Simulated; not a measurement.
`CN([SiH2]F)[SiH2]F` + `[CH2]1[S][SnH2]1` → `F[SiH2][SnH]1[CH2][S]1` + `CN[SiH2]F`  (formal exchange of groups at the Si–N bond)

Program: an electronic-structure code. Geometries: PBE0-D4/def2-TZVP. ΔE: electronic, gas phase. CCSD(T)/CBS is the MP2 limit (def2-TZVPP, def2-QZVPP) plus CCSD(T) − MP2 in def2-TZVPP, frozen cores. Functionals use def2-TZVPP. B3LYP here is the variant with VWN-RPA as its local correlation; programs differ in this. Elements past krypton have def2 core potentials. For Sn outer-core shells are correlated without core-valence functions, which leaves a few kJ/mol of doubt a bond. One conformer a species, not always the lowest.

(1) Is it downhill or uphill in electronic energy at CCSD(T)/CBS, and by how much? (Estimate.)

(2) What do these levels give: PBE-D4, PBE0-D4, B3LYP-D4, PBE0, HF/def2-QZVPP, CCSD/CBS(def2)? (Estimate.)

Largest T1 diagnostic among the species: 0.014.

Answers

(1) The calculation gave: Uphill: ΔE = +0.44 eV.

(2) Computed: PBE-D4 0.26, PBE0-D4 0.34, B3LYP-D4 0.39, PBE0 0.31, HF/def2-QZVPP 0.56, CCSD/CBS(def2) 0.45 eV.

The D4 term adds +0.05 eV with B3LYP and +0.03 eV with PBE0; it sums over pairs of atoms, weighted by their polarisabilities, and B3LYP, whose exchange is more repulsive, gets the larger term. In def2-TZVPP, CCSD(T) changes the Hartree–Fock value by −0.05 eV (the triples alone add −0.01 eV) and MP2 changes it by −0.07 eV. From PBE to PBE0 (25 % exact exchange), in def2-TZVPP and without D4, ΔE moves by +0.08 eV.

Wall times of runs on species here (7 to 13 atoms): PBE-D4/def2-TZVPP single point (4 runs), 2.6 to 13 s each on 2 to 4 threads, plus one NVIDIA H100 GPU for one of the runs; PBE0-D4/def2-TZVP vibrational analysis (3 runs), 2.8 to 3.2 min each on 2 to 4 threads. They ran on AMD EPYC 7R13 or Arm Neoverse N1 (where recorded). Some hosts and some GPUs were shared with other jobs. The program was a development build.
